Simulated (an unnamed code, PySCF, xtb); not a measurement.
Reaction 2 R1 → P1, each structure at its B3LYP-D3(BJ)/def2-TZVP stationary point, reached from a drawn start (curvature not checked).
R1: H2 (SMILES [H][H]), charge 0, multiplicity 1.
P1, H4 (SMILES [H][H].[H][H]) (charge 0, multiplicity 1):
```xyz
4

H     -1.85943     0.00000    -0.37195
H     -1.85943     0.00000     0.37195
H      1.85943     0.00000    -0.37195
H      1.85943     0.00000     0.37195
```

P less R. No zero-point or thermal terms. One arrangement of each flexible species, with no search for the lowest. No counterpoise correction.

Programs: unnamed code (Gaussian orbitals); PySCF for M06-2X and the D3/D4 terms; xtb for the GFN methods. Each number belongs to the level named beside it.

```csv
level,reaction energy (kJ/mol)
GFN2-xTB,0.0
SVWN5/def2-TZVPPD,-0.5
r2SCAN-D4/def2-TZVPPD,0.3
BHLYP/def2-TZVPPD,0.2
M06-2X/def2-TZVPPD,-0.4
wB97X-V/def2-TZVPPD,-0.1
wB97M-V/def2-TZVPPD,?
SCS-MP2/aug-cc-pVDZ,?
CCSD(T)/aug-cc-pVQZ,?
```

Task: What belongs in the gaps?

Result: 
- wB97M-V/def2-TZVPPD, reaction energy (kJ/mol): -0.1
- SCS-MP2/aug-cc-pVDZ, reaction energy (kJ/mol): -0.1
- CCSD(T)/aug-cc-pVQZ, reaction energy (kJ/mol): -0.1

The unnamed code is a first-principles code.
